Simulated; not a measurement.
One change: `C[SiH](F)[SiH2]O` becomes `C[SiH](F)P`.

PBE0-D4/def2-TZVP geometries, multiplicity 1. Each molecule was computed in one conformer, which needn't be the lowest.

| property | `C[SiH](F)[SiH2]O` |
| --- | --- |
| HOMO–LUMO gap (PBE/def2-TZVPP) / eV | 4.82 |
| HOMO–LUMO gap (B3LYP/def2-TZVPP) / eV | 6.55 |
| HOMO energy (B3LYP/def2-TZVPP) / eV | -7.45 |
| HOMO energy (PBE/def2-TZVPP) / eV | -6.37 |
| HOMO energy (ωB97M-V/def2-TZVPP) / eV | -9.70 |
| HOMO–LUMO gap (ωB97M-V/def2-TZVPP) / eV | 10.72 |

Problem. What does the change do to each property? (An estimate is asked.)

Solution. The program gave:
```
                               property  `C[SiH](F)P`  shift
    HOMO–LUMO gap (PBE/def2-TZVPP) / eV          5.74   0.92
  HOMO–LUMO gap (B3LYP/def2-TZVPP) / eV          7.33   0.78
    HOMO energy (B3LYP/def2-TZVPP) / eV         -7.39   0.06
      HOMO energy (PBE/def2-TZVPP) / eV         -6.48  -0.11
  HOMO energy (ωB97M-V/def2-TZVPP) / eV         -9.70   0.00
HOMO–LUMO gap (ωB97M-V/def2-TZVPP) / eV         11.70   0.98
```

The zero-point energy changes by -35.9 kJ/mol with -6 modes.

B3LYP here is the variant with VWN-RPA as its local correlation; programs differ in this.

Wall times of runs on species here (10 to 12 atoms): PBE0-D4/def2-TZVPP single point (2 runs), 4.6 to 9.1 s each; PBE0-D4/def2-TZVP vibrational analysis (2 runs), 2.9 to 11 min each. They ran on 2 to 4 threads of Arm Neoverse V1 (where recorded). Some hosts were shared, so the times are rough. The program was a development build.
